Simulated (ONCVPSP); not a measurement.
**Configuration tests for Th (Z = 90) (ONCV)**

```json
{
 "Element": "thorium (Th)",
 "Generator": "ONCVPSP 4.0.1",
 "Type": "optimised norm-conserving Vanderbilt (ONCV)",
 "Functional": "PBEsol",
 "Relativity": "scalar-relativistic",
 "Frozen core": "[Xe] 4f14 5d10",
 "Valence charge": "12",
 "Reference configuration": "6s2 6p6 6d2 7s0.5 (charge +1.5)",
 "Partial waves": "6s+7s: rc 2.55 bohr, ncon 4, nbas 8, qcut 4.1 1/bohr, 2 projectors; 6p: rc 2.60 bohr, ncon 4, nbas 9, qcut 4.5 1/bohr, 2 projectors, debl 1.5 Ha; 6d: rc 3.65 bohr, ncon 5, nbas 10, qcut 5 1/bohr, 2 projectors, debl 3.8 Ha; f scattering state at 0.02 Ha: rc 3.70 bohr, ncon 4, nbas 7, qcut 2.7 1/bohr, 3 projectors, debl 1.1 Ha",
 "Local potential": "polynomial inside 2.55 bohr (lpopt 4, dvloc0 3 Ha)",
 "Core correction": "Teter function, fcfact 3, rcfact 1.25"
}
```

In the f channel the program set the typed energies aside and used -0.484, 0.616, 1.716 Ha.

Energies are relative to the spin-unpolarised reference configuration 6s2 6p6 6d2 7s0.5; without spin polarisation the order of configurations can differ from experiment.

```
valence configuration  charge  ΔE all-electron (eV)  error AE − PS (meV)
      6s2 6p6 6d2 7s2       0               -12.350                 -1.4
      6s2 6p6 6d2 7s1      +1                -5.420                 +0.8
      6s2 6p6 6d2 7s0      +2                 6.784                 -3.0
  6s2 6p6 6d2.5 7s1.5       0               -11.655                 +2.0
```

Time and hardware: the ONCVPSP run behind this took 6.2 s (wall time) on one thread (processor not recorded).
